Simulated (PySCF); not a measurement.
**AtPb: frontier orbitals**

UHF at R = 2.908 Å; basis At cc-pVDZ-PP with ECP60, Pb cc-pVDZ-PP with ECP60; scalar-relativistic core potentials; PySCF 2.14. State: ²Π (doublet), unpaired electrons π ↑. Only the outer orbitals are listed, counted within each symmetry, core potentials removing the inner ones.

```tsv
spin	orbital	occ.	ε (eV)	on At (%)	main shells (%)
α	7σ	1	-24.86	95	95 At s
α	8σ	1	-17.26	10	90 Pb s
α	5π	1	-9.50	81	81 At p, 18 Pb p
α	9σ	1	-9.49	68	67 At p, 26 Pb p
α	5π	1	-9.11	94	94 At p
α	6π	1	-6.99	18	81 Pb p, 18 At p
α	6π	0	-0.56	5	95 Pb p
α	10σ	0	1.24	19	80 Pb p, 22 At p
α	11σ	0	8.78	10	64 Pb p, 20 Pb s, 14 At d
β	7σ	1	-24.85	96	96 At s
β	8σ	1	-15.68	13	87 Pb s, 10 At p
β	9σ	1	-9.34	69	68 At p, 21 Pb p, 9 Pb s
β	5π	1	-9.16	95	95 At p
β	5π	1	-9.02	97	97 At p
β	6π	0	-0.13	4	96 Pb p
β	6π	0	0.87	3	97 Pb p
β	10σ	0	1.60	15	84 Pb p, 17 At p
```

Problem. Which are the highest filled and the lowest empty level, where do they sit, and how wide is the gap?

Solution. Highest filled α 6π at -6.99 eV (in %: 81 Pb p, 18 At p); lowest empty α 6π at -0.56 eV (in %: 95 Pb p); the gap at UHF is 6.43 eV. Both belong to one degenerate shell, split only by its one-sided filling, so this is no excitation gap.

```json
{"bond order (Mayer)": "0.96", "⟨S²⟩": "0.760", "charge on At (Mulliken, basis-dependent)": "-0.38", "charge on At (Löwdin, basis-dependent)": "-0.26", "dipole moment (positive dipole means At(−)Pb(+))": "3.91 D", "polarisability along the bond": "117.0 bohr³", "polarisability across the bond": "42.8 bohr³"}
```

Spin–orbit coupling is left out, which matters for elements this heavy, above all for dissociation energies. The state is the lowest determinant that a PBE0 search found; another state may lie lower at other levels.
